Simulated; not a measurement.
Calculated with an electronic-structure code (gas phase, PBE0-D4/def2-TZVP geometries, no zero-point term in ΔE). CCSD(T)/CBS adds triple-zeta CCSD(T) − MP2 to the extrapolated MP2 energy (def2 sets, frozen cores). Functionals use def2-TZVPP. B3LYP here is the variant with VWN-RPA as its local correlation; programs differ in this. For Ge outer-core shells are correlated without core-valence functions, which leaves a few kJ/mol of doubt a bond. Scalar relativity is left out up to krypton. One conformer a species, not always the lowest.

Reaction (cleavage of the Si–Si bond): `C=N[SiH](C)[SiH3]` + `S[CH2][GeH3]` → `[SiH3]S[CH2][GeH3]` + `C=N[SiH2]C`

`C=N[SiH](C)[SiH3]`:

```xyz
14

C    -1.393    0.785    1.791
N    -1.382   -0.167    0.970
Si   -0.465   -0.207   -0.518
C     0.387    1.407   -0.952
Si    1.086   -1.946   -0.270
H    -0.839    1.728    1.662
H    -1.984    0.712    2.712
H    -1.436   -0.558   -1.590
H    -0.334    2.223   -1.046
H     1.130    1.689   -0.202
H     0.904    1.308   -1.910
H     2.021   -1.636    0.848
H     1.892   -2.098   -1.514
H     0.413   -3.240    0.018
```

`S[CH2][GeH3]`:

Cartesian coordinates in Å:
```
S 1.935 0.171 0.755
C 0.301 0.824 0.339
Ge -0.796 -0.465 -0.655
H 1.524 -0.966 1.340
H 0.488 1.690 -0.298
H -0.216 1.178 1.231
H -2.205 0.106 -0.907
H -0.914 -1.748 0.187
H -0.117 -0.789 -1.992
```

`[SiH3]S[CH2][GeH3]`:

```xyz
12

Si   -1.541   -0.536    1.892
S     0.132    0.541    1.140
C     0.142   -0.102   -0.558
Ge    1.612    0.720   -1.573
H    -1.712   -0.131    3.309
H    -2.767   -0.213    1.114
H    -1.307   -2.002    1.800
H     0.281   -1.185   -0.553
H    -0.801    0.128   -1.058
H     2.948    0.386   -0.894
H     1.600    0.153   -3.004
H     1.414    2.241   -1.615
```

`C=N[SiH2]C`:

```xyz
11

C     1.579    0.276   -1.518
N     0.414    0.527   -1.118
Si   -0.069    0.497    0.561
C    -1.466   -0.718    0.761
H     1.817    0.306   -2.588
H     2.420    0.018   -0.854
H     1.083    0.126    1.442
H    -0.512    1.872    0.908
H    -2.298   -0.453    0.105
H    -1.827   -0.722    1.792
H    -1.140   -1.729    0.510
```

```json
{"level": "PBE-D4", "ΔE (kJ/mol)": "-47.4", "difference from CCSD(T)/CBS": "13.5"}
{"level": "r2SCAN-D4", "ΔE (kJ/mol)": "-56.5", "difference from CCSD(T)/CBS": "4.4"}
{"level": "PBE0-D4", "ΔE (kJ/mol)": "-51.9", "difference from CCSD(T)/CBS": "9.0"}
{"level": "B3LYP-D4", "ΔE (kJ/mol)": "-56.6", "difference from CCSD(T)/CBS": "4.3"}
{"level": "ωB97X-V", "ΔE (kJ/mol)": "-57.6", "difference from CCSD(T)/CBS": "3.3"}
{"level": "ωB97M-V", "ΔE (kJ/mol)": "-62.5", "difference from CCSD(T)/CBS": "-1.6"}
{"level": "B2PLYP", "ΔE (kJ/mol)": "-62.1", "difference from CCSD(T)/CBS": "-1.2"}
{"level": "PBE", "ΔE (kJ/mol)": "-48.6", "difference from CCSD(T)/CBS": "12.3"}
{"level": "r2SCAN", "ΔE (kJ/mol)": "-57.0", "difference from CCSD(T)/CBS": "3.9"}
{"level": "PBE0", "ΔE (kJ/mol)": "-53.1", "difference from CCSD(T)/CBS": "7.8"}
{"level": "B3LYP", "ΔE (kJ/mol)": "-58.2", "difference from CCSD(T)/CBS": "2.7"}
{"level": "HF/def2-TZVPP", "ΔE (kJ/mol)": "-70.7", "difference from CCSD(T)/CBS": "-9.8"}
{"level": "MP2/def2-TZVPP", "ΔE (kJ/mol)": "-67.9", "difference from CCSD(T)/CBS": "-7.0"}
{"level": "SCS-MP2/def2-TZVPP", "ΔE (kJ/mol)": "-67.4", "difference from CCSD(T)/CBS": "-6.5"}
{"level": "CCSD/def2-TZVPP", "ΔE (kJ/mol)": "-58.9", "difference from CCSD(T)/CBS": "2.0"}
{"level": "CCSD(T)/def2-TZVPP", "ΔE (kJ/mol)": "-58.2", "difference from CCSD(T)/CBS": "2.7"}
{"level": "HF/def2-QZVPP", "ΔE (kJ/mol)": "-71.2", "difference from CCSD(T)/CBS": "-10.3"}
{"level": "MP2/def2-QZVPP", "ΔE (kJ/mol)": "-69.6", "difference from CCSD(T)/CBS": "-8.7"}
{"level": "SCS-MP2/def2-QZVPP", "ΔE (kJ/mol)": "-69.1", "difference from CCSD(T)/CBS": "-8.2"}
{"level": "HF/CBS(def2)", "ΔE (kJ/mol)": "-71.3", "difference from CCSD(T)/CBS": "-10.4"}
{"level": "MP2/CBS(def2)", "ΔE (kJ/mol)": "-70.6", "difference from CCSD(T)/CBS": "-9.7"}
{"level": "CCSD/CBS(def2)", "ΔE (kJ/mol)": "-61.7", "difference from CCSD(T)/CBS": "-0.8"}
{"level": "CCSD(T)/CBS", "ΔE (kJ/mol)": "-60.9", "difference from CCSD(T)/CBS": "0"}
```

Largest T1 diagnostic among the species: 0.013.

From PBE to PBE0 (25 % exact exchange), in def2-TZVPP and without D4, ΔE moves by −4.5 kJ/mol.

CCSD(T)/CBS has its own doubt, a few kJ/mol and more with outer-core shells, so smaller differences from it don't rank the levels.

Wall-clock times of runs on species here (9 to 14 atoms): PBE-D4/def2-TZVPP single point (4 runs), 2.4 to 5.5 s each; B3LYP-D4/def2-TZVPP single point (4 runs), 3.9 to 12 s each; wB97X-V/def2-TZVPP single point (4 runs), 6.5 to 18 s each; wB97M-V/def2-TZVPP single point (4 runs), 9 to 26 s each; MP2/def2-QZVPP single point (4 runs), 20 to 60 s each; CCSD(T)/def2-TZVPP single point (4 runs), 75 s to 22 min each. They ran on 2 to 4 threads of various Arm Neoverse processors (where recorded). Some hosts were shared with other jobs. The program was a development build.
